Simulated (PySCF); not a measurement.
Zero-point energy (kcal/mol) of eight compounds of closed-shell metals: PBE-D3(BJ) beside B3LYP-D3(BJ), computed with PySCF for isolated molecules in the bases named; differences from unrounded values. The eight are the first of their class met in an unordered collection, after screening for sound electronic states; none was chosen by its value. Each level has its own optimised geometry.

```tsv
molecule	basis	B3LYP-D3(BJ)	PBE-D3(BJ)	difference
Al(H)2(Me)(MeCN) (C3H8AlN), SMILES C(#N)C.[AlH2][CH3] (of its parts, which are bonded in the computed structure), neutral, multiplicity 1	def2-SVP	60.05	58.41	-1.64
Zn(F)(NMe2) (C2H6FNZn), SMILES C[N](C)[Zn][F]	def2-SVP	51.81	50.49	-1.31
Al(F)(Et)(NH2) (C2H7AlFN), SMILES C[CH2][Al]([NH2])[F]	def2-SVP	58.03	56.60	-1.43
Mg(F)(NMe2) (C2H6FMgN), SMILES C[N](C)[Mg][F]	def2-SVP	51.80	50.39	-1.42
Be(Br)(Et) (C2H5BeBr), SMILES [CH2]([Be][Br])C	def2-SVP	41.90	40.90	-1.00
Ga(H)(SeH)2 (GaH3Se2), SMILES [SeH][GaH][SeH]	def2-SVP	14.57	14.21	-0.36
Zn(SeH)2 (H2Se2Zn), SMILES [SeH][Zn][SeH]	def2-SVP	9.63	9.45	-0.18
C3H6AlF, SMILES C=[CH][Al]([CH3])[F]	def2-SVP	49.98	48.71	-1.27
```

PBE-D3(BJ) lies below B3LYP-D3(BJ) in 8 and above it in 0 of the eight; the mean signed difference is -1.08 and the largest -1.64 kcal/mol.
